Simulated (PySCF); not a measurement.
AlCl$_{2}$ (SMILES [Cl][Al][Cl]), doublet, geometry from GFN2-xTB (such geometries of metal compounds can be far from the true shape).

Here is a job for PySCF.
```python
from pyscf import gto, scf, dft

mol = gto.Mole()
mol.atom = '''
    Al    0.00160221    0.63542259    0.02351302
    Cl    1.85128917   -0.24859337    0.01717242
    Cl   -1.85251440   -0.23731802   -0.03515296
'''
mol.basis = 'cc-pvdz'
mol.spin = 1
mol.verbose = 4
mol.build()

mf = dft.UKS(mol)
mf.xc = 'r2scan'
mf.kernel()
```

### Question
What does this run give for the total energy, Mulliken (on the basis functions themselves) charges in atom order, <S^2>, nuclear repulsion energy, HOMO energy, dipole moment?

### Answer

* **total energy**: -1162.8440 Eh
* **Mulliken (on the basis functions themselves) charges in atom order**: Al1 0.37, Cl2 -0.19, Cl3 -0.19
* **<S^2>**: 0.753
* **nuclear repulsion energy**: 155.3771 Eh
* **HOMO energy**: -5.48 eV
* **dipole moment**: 0.72 D

These values belong to the state on which the SCF converged, which isn't shown to be the lowest.
